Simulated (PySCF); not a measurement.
# Electronic absorption of C3ClF3O

C3ClF3O.
Cartesian coordinates in Å at the GFN2-xTB level; atoms count from 1:
```
atom  x, y, z in Å
O1     2.392   -0.340    1.194
C2     1.486   -0.062    0.541
C3     0.484    0.277   -0.225
Cl4    0.778    1.348   -1.578
C5    -0.929   -0.185   -0.039
F6    -1.388   -0.865   -1.095
F7    -1.777    0.830    0.156
F8    -1.037   -0.994    1.023
```

Theory: PySCF 2.14.0, density-fitted response routines, TDDFT CAM-B3LYP/def2-SVPD, vertical, gas phase, core orbitals frozen in the response.

Task: What does the calculation give for the low-lying excited states?

Result: 

| state | E (eV) | λ (nm) | ν̃ (cm⁻¹) | f | \|μ\| (D) | symmetry | main configurations (H = HOMO, L = LUMO) |
| --- | --- | --- | --- | --- | --- | --- | --- |
| S1 | 2.98 | 415.5 | 24070 | 0.0000 | 0.03 | – | H→L (97%) |
| S2 | 6.02 | 206.0 | 48560 | 0.0035 | 0.39 | A′ | H-1→L (96%) |
| S3 | 6.52 | 190.1 | 52600 | 0.0004 | 0.13 | – | H-2→L (61%), H→L+3 (23%) |
| S4 | 6.84 | 181.1 | 55210 | 0.0000 | 0.03 | – | H→L+1 (85%), H-2→L (8%) |
| S5 | 7.32 | 169.3 | 59080 | 0.123 | 2.11 | A′ | H→L+2 (79%), H-3→L (17%) |
| S6 | 7.33 | 169.1 | 59120 | 0.0001 | 0.07 | – | H→L+3 (54%), H-2→L (26%) |
| S7 | 8.58 | 144.5 | 69220 | 0.021 | 0.81 | A″ | H→L+6 (65%), H→L+4 (15%), H→L+3 (10%) |
| S8 | 8.62 | 143.9 | 69500 | 0.0004 | 0.12 | – | H→L+4 (71%), H→L+6 (8%) |

Triplets, Tamm–Dancoff:

| state | E (eV) | λ (nm) | main configurations (H = HOMO, L = LUMO) |
| --- | --- | --- | --- |
| T1 | 2.58 | 480.7 | H→L (97%) |
| T2 | 5.14 | 241.0 | H→L+2 (93%) |
| T3 | 5.51 | 225.0 | H-1→L (92%) |

The lowest singlet lies at 2.98 eV (415 nm, visible) and is dark (f under 0.0005); its leading configuration is HOMO→LUMO (97%). The strongest level in the table is S5 at 7.32 eV (169 nm, f = 0.123). S5/S6 lie within about 0.01 eV of each other. Löwdin shares by element: HOMO carbon 48% or more, chlorine 29%, oxygen 17%; LUMO carbon 47% or more, oxygen 28%, chlorine 19%. The oscillator strengths of these states sum to 0.149; summed over the whole spectrum of an exact calculation they would give the number of electrons, 70 (Thomas–Reiche–Kuhn). Weighted by f, the mean energy of these states is 7.47 eV. Of the 8 states listed, 2 reach f = 0.01 and 5 stay under 0.0005. S1 lies in the visible range (380 to 750 nm), at 415 nm, dark in the vertical dipole picture (f under 0.0005); light of that wavelength is violet, and its complementary colour is yellow-green; a Tamm–Dancoff triplet lies at 481 nm, without intensity as long as spin–orbit coupling is left out. Symmetry labels in Cs follow from the direction of the transition dipole and are given only for states with f of 0.002 or more. Only the lowest 8 singlets were computed, as vertical energies without vibronic structure.

Cost: the TDDFT CAM-B3LYP/def2-SVPD run behind this (8 atoms in its input) took 27 s (wall time) on one thread (processor not recorded).
